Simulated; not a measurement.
Reactions of AlH5O2SSi (`[OH][Al]([SH])[O][SiH3]`).

Computed with an electronic-structure code on PBE0-D4/def2-TZVP structures; ΔE is electronic, products minus reactants. CCSD(T)/CBS adds triple-zeta CCSD(T) − MP2 to the extrapolated MP2 energy (def2 sets, frozen cores). This one scheme is used for every species. Functionals use def2-TZVPP. No spin–orbit coupling; open shells (•) take unrestricted orbitals. For Ge outer-core shells are correlated without core-valence functions, which leaves a few kJ/mol of doubt a bond. Scalar relativity is left out up to krypton. Each species was taken in one conformer, which may not be the lowest.

```json
{"reaction": "`[OH][Al]([SH])[O][SiH3]` + `[SH][Ge][SH]` → `[SiH3][O][Al]([SH])[SH]` + `[OH][Ge][SH]`", "ωB97M-V (kJ/mol)": "35", "r2SCAN-D4 (kJ/mol)": "39", "MP2/CBS(def2) (kJ/mol)": "40"}
{"reaction": "`[OH][Al]([SH])[O][SiH3]` + H₂O → `[OH][Al]([OH])[O][SiH3]` + H₂S", "ωB97M-V (kJ/mol)": "-24", "r2SCAN-D4 (kJ/mol)": "-21", "MP2/CBS(def2) (kJ/mol)": "-19"}
{"reaction": "`[OH][Al]([SH])[O][SiH3]` + `O[SiH3]` → `[OH][Al]([O][SiH3])[O][SiH3]` + H₂S", "ωB97M-V (kJ/mol)": "-45", "r2SCAN-D4 (kJ/mol)": "-43", "MP2/CBS(def2) (kJ/mol)": "-44"}
{"reaction": "`[OH][Al]([SH])[O][SiH3]` + H–F → `[OH][Al]([F])[SH]` + `O[SiH3]`", "ωB97M-V (kJ/mol)": "-24", "r2SCAN-D4 (kJ/mol)": "-26", "MP2/CBS(def2) (kJ/mol)": "-19"}
{"reaction": "`[OH][Al]([SH])[O][SiH3]` + H–F → `[OH][Al]([F])[O][SiH3]` + H₂S", "ωB97M-V (kJ/mol)": "-69", "r2SCAN-D4 (kJ/mol)": "-68", "MP2/CBS(def2) (kJ/mol)": "-64"}
{"reaction": "`[OH][Al]([SH])[O][SiH3]` + `N[SiH](N)Cl` → `N[SiH](Cl)N[SiH3]` + `[OH][Al]([OH])[SH]`", "ωB97M-V (kJ/mol)": "56", "r2SCAN-D4 (kJ/mol)": "59", "MP2/CBS(def2) (kJ/mol)": "55"}
{"reaction": "`[OH][Al]([SH])[O][SiH3]` + `CCS[SiH3]` → `[CH3][Al]([OH])[SH]` + `[SiH3]OCS[SiH3]`", "ωB97M-V (kJ/mol)": "193", "r2SCAN-D4 (kJ/mol)": "195", "MP2/CBS(def2) (kJ/mol)": "209"}
{"reaction": "`[OH][Al]([SH])[O][SiH3]` + `BNC` → `BN(C)[SiH3]` + `[OH][Al]([OH])[SH]`", "ωB97M-V (kJ/mol)": "76", "r2SCAN-D4 (kJ/mol)": "79", "MP2/CBS(def2) (kJ/mol)": "73"}
{"reaction": "`[OH][Al]([SH])[O][SiH3]` + HCl → `[OH][Al]([Cl])[O][SiH3]` + H₂S", "ωB97M-V (kJ/mol)": "-49", "r2SCAN-D4 (kJ/mol)": "-48", "MP2/CBS(def2) (kJ/mol)": "-48"}
{"reaction": "`[OH][Al]([SH])[O][SiH3]` → `[SiH3][O][Al][SH]`• + `[OH]`•", "ωB97M-V (kJ/mol)": "553", "r2SCAN-D4 (kJ/mol)": "528", "MP2/CBS(def2) (kJ/mol)": "585"}
```

Task: Give the CCSD(T)/CBS values in the same order. (Best estimate.)

Result: Computed: 38, -20, -46, -20, -66, 57, 202, 75, -48, 556 kJ/mol.

Largest T1 diagnostic: 0.015, for `[OH][Ge][SH]`.

Wall-clock times of runs on species here (2 to 13 atoms): PBE0-D4/def2-TZVPP single point (24 runs), 0.15 to 7.5 s each on 2 to 8 threads; r2SCAN-D4/def2-TZVPP single point (24 runs), 0.45 to 9 s each on 2 to 8 threads; B97M-V/def2-TZVPP single point (21 runs), 0.45 to 18 s each on 2 to 8 threads; CCSD(T)/def2-TZVPP single point (24 runs), 0.25 s to 11 min each on 2 to 8 threads, plus one NVIDIA H100 GPU for 4 of the runs; PBE0-D4/def2-TZVP relaxation (24 runs), 0.6 s to 2.1 min each on 2 to 8 threads, plus one NVIDIA H100 GPU for one of the runs; PBE0-D4/def2-TZVP vibrational analysis (20 runs), 0.8 s to 6.6 min each on 2 to 8 threads. They ran on various AMD EPYC, Arm Neoverse and Intel Xeon processors (where recorded). Some hosts and some GPUs were shared with other jobs. The program was a development build.
